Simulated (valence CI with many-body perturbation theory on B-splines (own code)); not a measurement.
## Fm49+: calculated level list

Method: valence CI with perturbative core correlation (CI+MBPT): five valence electrons over a frozen Dirac-Fock core [Kr] 4d10, a basis of 7 s, 7 p, 7 d, 7 f, 4 g, 2 h functions for each j, with the one-electron correlation potential Σ1, the two-electron term Σ2, the three-electron term Σ3, Breit, model QED; selected CI, second order for the rest, scaled by the run's own slope (own B-spline code, finite nucleus).

The last digits are not significant, and no measured levels were compared; by estimate large intervals hold to a few tenths of a per cent, small ones and those within an open d or f shell to about a per cent. Among the levels kept, up to 920 cm⁻¹ of a level comes from second order outside the variational space, and about a tenth of that is noise between levels of different J, which matters for small intervals. Only levels of the ground parity were solved; by the run's estimate the other parity begins above the list, which can be wrong where configurations are misplaced.

Levels 1 to 45 of 194, with energies above the lowest level, (4f5/2^5) J=5/2. "Leading %" is the weight of the configuration and term that name the level; weights of strongly mixed levels are sums over their largest components and can fall short. In the jj column 3d3/2^4 stands for four electrons in 3d with j = 3/2. Lifetimes count E1, E2, E3, M1 and M2 decay at the calculated energies, and are blank where another channel may lead or the interval is too uncertain; long ones can be off by a factor of two.

```
No.  Configuration  Term     J  E (cm⁻¹)  Leading %              Leading jj  Lifetime       g
  1            4f5   4G°   5/2         0         35          4f5/2^5 (96 %)             0.746
  2            4f5   6H°   7/2    146790         41    4f5/2^4 4f7/2 (96 %)   7.99 μs   0.970
  3            4f5   6H°   5/2    159130         31    4f5/2^4 4f7/2 (94 %)   9.22 μs   0.908
  4            4f5   4F°   3/2    166590         37    4f5/2^4 4f7/2 (97 %)   15.2 μs   0.838
  5            4f5   6F°   1/2    182490         38    4f5/2^4 4f7/2 (93 %)   4.78 ms  -0.079
  6            4f5   2L°  15/2    191200         28    4f5/2^4 4f7/2 (98 %)             0.990
  7            4f5   6H°   9/2    196000         24    4f5/2^4 4f7/2 (89 %)    318 μs   1.003
  8            4f5   4I°  11/2    209100         21    4f5/2^4 4f7/2 (92 %)   23.5 ms   1.001
  9            4f5   2K°  13/2    214730         21    4f5/2^4 4f7/2 (92 %)   7.91 ms   0.992
 10            4f5   6F°   7/2    225880         19    4f5/2^4 4f7/2 (82 %)   75.8 μs   1.076
 11            4f5   2G°   9/2    248870         17    4f5/2^4 4f7/2 (84 %)    254 μs   1.083
 12            4f5   4P°   5/2    266770         18    4f5/2^4 4f7/2 (86 %)   41.8 μs   1.258
 13            4f5   4G°  11/2    276470         24    4f5/2^4 4f7/2 (83 %)    496 μs   1.112
 14            4f5   4P°   3/2    288080         27    4f5/2^4 4f7/2 (92 %)    243 μs   1.511
 15            4f5   6H°   9/2    326740         34  4f5/2^3 4f7/2^2 (90 %)   4.14 μs   1.022
 16            4f5   6F°   5/2    333910         33  4f5/2^3 4f7/2^2 (94 %)   3.67 μs   0.909
 17            4f5   4M°  15/2    342430         35  4f5/2^3 4f7/2^2 (97 %)   9.00 μs   1.058
 18            4f5   4F°   3/2    345300         48  4f5/2^3 4f7/2^2 (96 %)   5.67 μs   0.755
 19            4f5   6H°  11/2    345980         41  4f5/2^3 4f7/2^2 (87 %)   8.20 μs   1.039
 20            4f5   2G°   7/2    349440         23  4f5/2^3 4f7/2^2 (84 %)   5.13 μs   1.037
 21            4f5   2P°   1/2    350800         52  4f5/2^3 4f7/2^2 (92 %)   5.56 μs   0.209
 22            4f5   4L°  13/2    352520         32  4f5/2^3 4f7/2^2 (90 %)   10.0 μs   1.048
 23            4f5   4M°  17/2    359210         52  4f5/2^3 4f7/2^2 (99 %)   11.9 μs   1.016
 24            4f5   4D°   7/2    369550         17  4f5/2^3 4f7/2^2 (49 %)   19.0 μs   1.180
 25            4f5   2D°   5/2    373720         18  4f5/2^3 4f7/2^2 (83 %)   6.23 μs   1.139
 26            4f5   4G°   7/2    376500         26  4f5/2^3 4f7/2^2 (63 %)   16.8 μs   1.094
 27            4f5   6F°   9/2    379550         30  4f5/2^3 4f7/2^2 (83 %)   10.3 μs   1.078
 28            4f5   4L°  15/2    385480         48  4f5/2^3 4f7/2^2 (96 %)   17.9 μs   1.002
 29            4f5   2N°  19/2    388230         36  4f5/2^3 4f7/2^2 (95 %)   2.84 ms   1.027
 30            4f5   4H°   9/2    388330         33  4f5/2^3 4f7/2^2 (92 %)   15.3 μs   1.033
 31            4f5   2N°  21/2    390050         47  4f5/2^3 4f7/2^2 (98 %)    19.1 s   1.030
 32            4f5   4P°   3/2    390230         37  4f5/2^3 4f7/2^2 (93 %)   12.3 μs   1.554
 33            4f5   4I°  11/2    395170         24  4f5/2^3 4f7/2^2 (94 %)   23.6 μs   1.023
 34            4f5   2M°  17/2    395370         51  4f5/2^3 4f7/2^2 (98 %)   9.56 ms   0.998
 35            4f5   4K°  13/2    396950         38  4f5/2^3 4f7/2^2 (96 %)   17.1 μs   0.998
 36            4f5   2K°  13/2    401330         32  4f5/2^3 4f7/2^2 (96 %)   21.5 μs   1.017
 37            4f5   6F°  11/2    410190         27  4f5/2^3 4f7/2^2 (76 %)             1.108
 38            4f5   4F°   9/2    410430         23  4f5/2^3 4f7/2^2 (94 %)   9.27 μs   1.054
 39            4f5   4G°   5/2    412220         39  4f5/2^3 4f7/2^2 (91 %)   17.4 μs   0.845
 40            4f5   2K°  15/2    425340         40  4f5/2^3 4f7/2^2 (95 %)   36.4 μs   1.067
 41            4f5   4D°   7/2    427500         24  4f5/2^3 4f7/2^2 (86 %)   12.1 μs   1.124
 42            4f5   4G°   5/2    430270         40  4f5/2^3 4f7/2^2 (93 %)   6.34 μs   1.098
 43            4f5   2H°  11/2    436000         38  4f5/2^3 4f7/2^2 (93 %)             0.995
 44            4f5   2D°   3/2    441100         28  4f5/2^3 4f7/2^2 (95 %)   13.3 μs   1.256
 45            4f5   4H°   7/2    441440         31  4f5/2^3 4f7/2^2 (92 %)   26.1 μs   0.907
```

Where two levels of one J and parity lie close, their mixing, g and order are uncertain.

The ionisation energy to 4f4 5I_4 of the next ion comes out as 2643.4 eV (NIST: 2590 ± 120 eV (theoretical)). All 194 levels together are meant to be complete up to 1024500 cm⁻¹.

The calculation behind this took 4.7 min of wall time on one thread of Intel Xeon at 2.3 GHz. The host was shared, so the time is rough.
